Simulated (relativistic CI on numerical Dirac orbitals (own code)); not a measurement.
## Forbidden lines of Og112+

Method of calculation: Dirac-Coulomb-Breit CI, orbitals from a KLI potential per configuration, a model potential for QED, unscaled Slater integrals (own radial code, finite nucleus).

Configuration list (outside the closed core 1s2): 2s2.2p2, 2s.2p3, 2p4, 2s2.2p.3s, 2s2.2p.3p, 2s2.2p.3d, 2p3.3s, 2s.2p2.3s, 2s2.2p.4s, 2p3.3p, 2s2.3s2, 2s2.2p.4p, 2p3.3d, 2s.2p2.3p, 2s2.2p.4d, 2s2.2p.4f, 2s2.3s.3p, 2s.2p2.3d, 2s2.3s.3d, 2s2.2p.5s, 2s2.3p2, 2s2.2p.5p, 2s2.2p.5d, 2s2.2p.5f, 2s2.2p.5g, 2s2.3p.3d, 2s2.3d2, 2s.2p.3s2, 2s.2p2.4s, 2s.2p.3s.3p, 2s.2p2.4p, 2s.2p2.4d, 2s.2p.3s.3d, 2s.2p2.4f, 2s.2p.3p2, 2s.2p.3p.3d. Levels of other configurations are missing.

```csv
λ vac (Å),Lower,Upper,Type,A (s⁻¹),gf,Branching (%)
0.2447,2s2.2p2 3P_0 [1],2s.2p2.4d 3D_2 [63],E2,1.38e+14,6.21e-03,2.9
0.2465,2s2.2p2 3P_0 [1],2s.2p2.4d 3D_2 [58],E2,8.14e+13,3.71e-03,5.6
0.2467,2s2.2p2 3P_0 [1],2s2.2p.4f 3F_2 [55],E2,8.29e+13,3.78e-03,3.2
0.2488,2s2.2p2 3P_0 [1],2s2.2p.4p 3D_2 [48],E2,1.47e+13,6.81e-04,5.3
0.2944,2s2.2p2 3P_0 [1],2s.2p2.3d 3D_2 [35],E2,4.02e+14,2.61e-02,3.7
0.3006,2s2.2p2 3P_0 [1],2s.2p2.3d 3D_2 [30],E2,2.54e+14,1.72e-02,11.2
0.3046,2s2.2p2 3P_0 [1],2s2.2p.3p 3D_2 [24],E2,2.45e+13,1.71e-03,6.9
0.3528,2s2.2p2 3P_1 [2],2s2.2p.4f 3D_3 [61],E2,9.45e+13,1.23e-02,4.0
0.3528,2s2.2p2 1D_2 [3],2s2.2p.4f 3G_4 [60],E2,1.10e+14,1.85e-02,4.7
0.3531,2s.2p3 3P°_2 [4],2s.2p2.4f 3F°_4 [66],E2,1.10e+14,1.85e-02,4.7
0.3550,2s.2p3 1P°_1 [5],2s.2p2.4f 3F°_3 [67],E2,9.24e+13,1.22e-02,3.9
0.4874,2s2.2p2 3P_1 [2],2s2.2p.3p 3D_2 [24],E2,7.62e+12,1.36e-03,2.2
0.4875,2s2.2p2 1D_2 [3],2s2.2p.3p 3D_2 [24],E2,1.77e+13,3.15e-03,5.0
0.4878,2s.2p3 3P°_2 [4],2s.2p2.3p 3P°_2 [28],E2,1.77e+13,3.17e-03,5.2
0.5941,2s2.2p2 3P_1 [2],2s2.2p.3p 3D_1 [18],E2,1.69e+13,2.69e-03,35.9
0.5942,2s2.2p2 1D_2 [3],2s2.2p.3p 3D_1 [18],E2,1.70e+13,2.69e-03,36.0
0.8019,2s2.2p2 3P_1 [2],2s2.2p2 3P_2 [6],M1,1.26e+13,6.07e-03,15.8
0.8021,2s2.2p2 1D_2 [3],2s2.2p2 3P_2 [6],M1,1.27e+13,6.12e-03,15.9
0.8118,2s.2p3 3P°_2 [4],2s.2p3 5S°_2 [8],M1,1.96e+13,9.66e-03,3.1
0.8122,2s2.2p2 3P_0 [1],2s2.2p2 3P_1 [2],M1,1.66e+13,4.93e-03,100.0
```

Terms are leading LS components. Brackets give the number of a level in order of energy, since labels repeat. The list gives strong lines, with weight on those to low levels, among the lowest 67 of 791 levels, so that lines to higher ones, which can be the strongest, are missing. Levels whose partners in the same complex of configurations lie outside the list can be far off, and so can their lines. Rates are taken at the computed energies, electric ones in the length gauge.

At this charge energies of transitions that change n are usually good to better than 1 %, and those within a shell (Δn = 0) to a few per cent.

LS names give the leading component of a level, which can be under half, so a name can repeat, a term be missing and a line seem to break the LS rules.

The calculation behind this needed 3.7 s of wall time on one thread (processor not recorded).
